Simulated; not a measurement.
Relaxation of cis-NiI2(py)2 (C10H10I2N2Ni) (charge 0, singlet) with RKS PBE-D4/def2-SVP.

Positions (Å) and forces (eV/Å) at steps 14, 15, 16, 19, 20, 21, 22 of 22:

```xyz
25
step=14 energy=-70723.7864 eV
C    -1.152    1.009    0.958    0.007    0.046    0.000
C    -2.550    0.973    0.963   -0.024   -0.034   -0.028
C    -3.245    1.374   -0.188    0.038    0.038   -0.002
C    -2.505    1.818   -1.297   -0.037   -0.013    0.027
C    -1.110    1.861   -1.215    0.026   -0.020    0.029
C     1.112   -1.143   -0.996    0.043    0.043    0.044
C     1.087   -2.541   -1.005   -0.018   -0.060    0.056
C     1.384   -3.236    0.180    0.020    0.078   -0.014
C     1.719   -2.497    1.327   -0.005   -0.063   -0.048
C     1.764   -1.102    1.250   -0.026    0.050   -0.061
I     3.951    1.420    0.354   -0.002    0.017    0.006
I     1.452    3.955   -0.321    0.003    0.003    0.001
N    -0.443    1.451   -0.107   -0.029    0.001   -0.048
N     1.452   -0.437    0.109   -0.014   -0.061    0.032
Ni    1.456    1.460    0.007    0.031    0.007    0.003
H    -0.570    0.692    1.838   -0.013   -0.003   -0.043
H    -3.079    0.630    1.865    0.013    0.011   -0.041
H    -4.344    1.352   -0.218    0.001   -0.007   -0.003
H    -3.000    2.147   -2.223    0.014   -0.011    0.037
H    -0.490    2.251   -2.036   -0.012   -0.008    0.037
H     0.874   -0.558   -1.901    0.006   -0.036    0.098
H     0.833   -3.071   -1.937    0.009    0.020    0.075
H     1.364   -4.336    0.206   -0.005    0.000   -0.002
H     1.963   -2.993    2.280   -0.013    0.027   -0.080
H     2.076   -0.481    2.105   -0.013   -0.026   -0.076
25
step=15 energy=-70723.7911 eV
C    -1.162    0.957    0.904    0.026   -0.015   -0.035
C    -2.560    0.919    0.899   -0.049    0.042   -0.026
C    -3.249    1.388   -0.232    0.096   -0.018   -0.040
C    -2.501    1.880   -1.316   -0.084   -0.026    0.065
C    -1.106    1.912   -1.227    0.080    0.003    0.067
C     1.021   -1.148   -0.938    0.013    0.106    0.098
C     0.998   -2.546   -0.948    0.055   -0.133    0.120
C     1.399   -3.243    0.209   -0.025    0.188   -0.019
C     1.818   -2.503    1.333   -0.039   -0.147   -0.110
C     1.847   -1.108    1.257   -0.025    0.140   -0.160
I     3.942    1.461    0.440   -0.015   -0.021   -0.004
I     1.475    3.950   -0.338   -0.018    0.014   -0.002
N    -0.445    1.450   -0.135   -0.050    0.004   -0.014
N     1.445   -0.441    0.140    0.037   -0.131    0.037
Ni    1.456    1.458    0.020    0.008    0.024   -0.001
H    -0.585    0.584    1.767   -0.028    0.037   -0.064
H    -3.093    0.530    1.781    0.026    0.028   -0.081
H    -4.348    1.367   -0.269    0.001    0.007    0.002
H    -2.990    2.255   -2.229    0.019   -0.022    0.062
H    -0.480    2.342   -2.025   -0.034   -0.036    0.057
H     0.697   -0.563   -1.820    0.076   -0.084    0.193
H     0.670   -3.074   -1.861    0.048    0.047    0.165
H     1.386   -4.342    0.236    0.001   -0.002   -0.008
H     2.139   -2.999    2.267   -0.051    0.054   -0.168
H     2.226   -0.486    2.087   -0.067   -0.060   -0.137
25
step=16 energy=-70723.7986 eV
C    -1.168    0.956    0.907    0.006    0.007   -0.011
C    -2.566    0.920    0.894   -0.019   -0.005   -0.025
C    -3.249    1.383   -0.241    0.039    0.019   -0.005
C    -2.497    1.879   -1.318   -0.035   -0.011    0.030
C    -1.102    1.913   -1.221    0.029   -0.016    0.021
C     1.019   -1.148   -0.932    0.017    0.033    0.051
C     0.992   -2.546   -0.940    0.007   -0.045    0.047
C     1.395   -3.241    0.212    0.006    0.066   -0.009
C     1.826   -2.503    1.327   -0.010   -0.050   -0.049
C     1.859   -1.107    1.249   -0.028    0.043   -0.058
I     3.943    1.454    0.420    0.004    0.004   -0.003
I     1.469    3.955   -0.322   -0.016    0.002    0.006
N    -0.446    1.449   -0.128   -0.018    0.012   -0.008
N     1.452   -0.440    0.139   -0.012   -0.058    0.026
Ni    1.453    1.460    0.025    0.036    0.020   -0.013
H    -0.596    0.588    1.773   -0.010    0.010   -0.035
H    -3.104    0.530    1.772    0.009    0.014   -0.034
H    -4.348    1.365   -0.283    0.001   -0.005   -0.003
H    -2.982    2.255   -2.231    0.010   -0.011    0.027
H    -0.473    2.341   -2.016   -0.015   -0.011    0.030
H     0.695   -0.564   -1.809    0.023   -0.030    0.073
H     0.654   -3.074   -1.845    0.018    0.015    0.059
H     1.380   -4.341    0.238   -0.004    0.001   -0.001
H     2.152   -2.999    2.254   -0.018    0.020   -0.058
H     2.240   -0.486    2.075   -0.019   -0.024   -0.058
25
step=19 energy=-70723.8014 eV rejected
C    -1.197    0.873    0.829    0.028    0.051   -0.045
C    -2.593    0.833    0.772   -0.035   -0.011   -0.030
C    -3.246    1.386   -0.341    0.038    0.028    0.010
C    -2.466    1.973   -1.350   -0.021   -0.023    0.030
C    -1.075    2.001   -1.212   -0.001   -0.028    0.020
C     0.883   -1.167   -0.825    0.064    0.045    0.078
C     0.846   -2.564   -0.814    0.015   -0.081    0.060
C     1.397   -3.251    0.282    0.012    0.084    0.000
C     1.973   -2.502    1.323   -0.032   -0.073   -0.068
C     1.998   -1.108    1.230   -0.042    0.059   -0.077
I     3.964    1.514    0.281   -0.009   -0.098    0.011
I     1.434    3.977   -0.115   -0.029    0.029   -0.001
N    -0.446    1.453   -0.141   -0.043   -0.055    0.058
N     1.454   -0.446    0.174    0.014   -0.047   -0.048
Ni    1.452    1.459    0.045   -0.003    0.063    0.000
H    -0.648    0.440    1.678   -0.008    0.004   -0.023
H    -3.155    0.367    1.597    0.025    0.031   -0.044
H    -4.344    1.367   -0.416    0.010   -0.004   -0.006
H    -2.925    2.423   -2.243    0.007   -0.023    0.033
H    -0.427    2.488   -1.955   -0.005    0.000    0.020
H     0.454   -0.593   -1.660    0.017   -0.008    0.043
H     0.385   -3.099   -1.661    0.063    0.042    0.095
H     1.383   -4.351    0.320   -0.008    0.005    0.007
H     2.419   -2.988    2.205   -0.040    0.016   -0.075
H     2.480   -0.483    1.997   -0.019   -0.005   -0.050
25
step=20 energy=-70723.8041 eV
C    -1.186    0.900    0.852    0.016    0.005   -0.020
C    -2.583    0.858    0.808   -0.016    0.012   -0.009
C    -3.245    1.386   -0.310    0.016   -0.008    0.001
C    -2.474    1.944   -1.341   -0.009   -0.009    0.010
C    -1.082    1.975   -1.216    0.004   -0.001    0.003
C     0.925   -1.160   -0.858    0.012    0.022    0.031
C     0.890   -2.557   -0.851    0.012   -0.030    0.023
C     1.398   -3.245    0.262   -0.001    0.031   -0.003
C     1.930   -2.498    1.324   -0.016   -0.025   -0.023
C     1.956   -1.103    1.235   -0.011    0.020   -0.018
I     3.962    1.448    0.319   -0.008    0.060   -0.020
I     1.415    3.978   -0.163    0.071   -0.005    0.014
N    -0.445    1.453   -0.138   -0.017   -0.036    0.026
N     1.453   -0.441    0.162   -0.011   -0.023   -0.032
Ni    1.455    1.463    0.036   -0.045   -0.025    0.018
H    -0.630    0.484    1.705   -0.006    0.006   -0.009
H    -3.137    0.416    1.649    0.008    0.008   -0.017
H    -4.343    1.365   -0.376    0.003    0.002   -0.001
H    -2.941    2.371   -2.241    0.003   -0.006    0.011
H    -0.440    2.446   -1.974   -0.004   -0.006    0.006
H     0.525   -0.584   -1.707    0.011   -0.008    0.020
H     0.468   -3.091   -1.716    0.016    0.012    0.033
H     1.381   -4.345    0.299    0.000    0.003    0.001
H     2.340   -2.986    2.221   -0.012    0.007   -0.027
H     2.409   -0.478    2.019   -0.013   -0.006   -0.018
25
step=21 energy=-70723.7999 eV rejected
C    -1.198    0.882    0.842   -0.022    0.008   -0.020
C    -2.594    0.840    0.785    0.002    0.005   -0.001
C    -3.248    1.382   -0.331   -0.003   -0.011   -0.002
C    -2.469    1.955   -1.348    0.011    0.005    0.002
C    -1.078    1.985   -1.210   -0.009    0.015    0.021
C     0.900   -1.166   -0.841    0.018   -0.025    0.037
C     0.864   -2.563   -0.826    0.000    0.001   -0.005
C     1.395   -3.246    0.277    0.005   -0.004    0.015
C     1.953   -2.495    1.322   -0.005    0.004   -0.007
C     1.978   -1.100    1.226    0.006   -0.011   -0.022
I     3.963    1.503    0.257    0.006   -0.129    0.014
I     1.478    3.983   -0.090   -0.150   -0.024   -0.029
N    -0.449    1.449   -0.134    0.006    0.038    0.025
N     1.451   -0.443    0.163    0.007    0.004   -0.040
Ni    1.448    1.460    0.041    0.108    0.092    0.019
H    -0.649    0.458    1.694    0.003   -0.005    0.000
H    -3.155    0.386    1.614    0.003    0.003   -0.005
H    -4.345    1.361   -0.406    0.004    0.002   -0.002
H    -2.929    2.394   -2.244   -0.002   -0.002    0.004
H    -0.430    2.470   -1.955    0.011    0.005   -0.002
H     0.483   -0.595   -1.683   -0.008    0.014   -0.012
H     0.422   -3.101   -1.678    0.005    0.004    0.009
H     1.377   -4.346    0.319    0.003    0.004    0.003
H     2.384   -2.979    2.210   -0.004   -0.003   -0.003
H     2.449   -0.473    1.996    0.004    0.012    0.002
25
step=22 energy=-70723.8064 eV
C    -1.193    0.888    0.844    0.009    0.010   -0.014
C    -2.590    0.846    0.792   -0.004   -0.001   -0.006
C    -3.246    1.384   -0.325    0.002    0.002    0.004
C    -2.469    1.954   -1.344    0.003   -0.001    0.003
C    -1.078    1.986   -1.210    0.000   -0.001   -0.003
C     0.909   -1.164   -0.847    0.011    0.011    0.016
C     0.873   -2.561   -0.834    0.004   -0.008    0.010
C     1.396   -3.246    0.273    0.001    0.008    0.002
C     1.946   -2.496    1.323   -0.004   -0.005   -0.008
C     1.972   -1.101    1.228   -0.002    0.009   -0.002
I     3.964    1.468    0.279   -0.007   -0.005   -0.005
I     1.434    3.982   -0.120   -0.002   -0.013    0.001
N    -0.447    1.452   -0.135   -0.008   -0.010    0.024
N     1.454   -0.442    0.162   -0.011   -0.009   -0.029
Ni    1.453    1.463    0.040    0.004    0.006    0.008
H    -0.642    0.465    1.696   -0.002    0.000   -0.001
H    -3.148    0.395    1.625    0.003    0.003   -0.006
H    -4.344    1.363   -0.397    0.002    0.000   -0.003
H    -2.932    2.389   -2.242    0.000   -0.002    0.004
H    -0.433    2.466   -1.959   -0.001    0.000    0.005
H     0.497   -0.592   -1.691    0.002    0.001    0.003
H     0.438   -3.098   -1.690    0.006    0.005    0.012
H     1.379   -4.346    0.314    0.001    0.001    0.002
H     2.369   -2.981    2.215   -0.006    0.001   -0.009
H     2.437   -0.475    2.003   -0.003   -0.001   -0.008
```

In the def2 sets I takes a core potential; there is no spin–orbit coupling. The restricted singlet is unstable towards broken spin symmetry in Hartree–Fock (as tested in another run); at PBE-D4/def2-SVP this wasn't settled. Another isomer (singlet) lies 0.51 eV lower at PBE0-D4/def2-TZVP; other spin states weren't run for this one.

The PBE-D4/def2-SVP relaxation behind this (25 atoms in its input) needed 75 s of wall time on one NVIDIA H100 GPU, with 2 threads of AMD EPYC 7R13. Launch command: `dft run in.yaml --threads 2 --pin off --events-out ev --progress --plain --max-ram 22528MiB --backend cuda --devices 0, --max-vram 18GiB`. The host and GPU were shared, so the time is rough. The program was a development build.
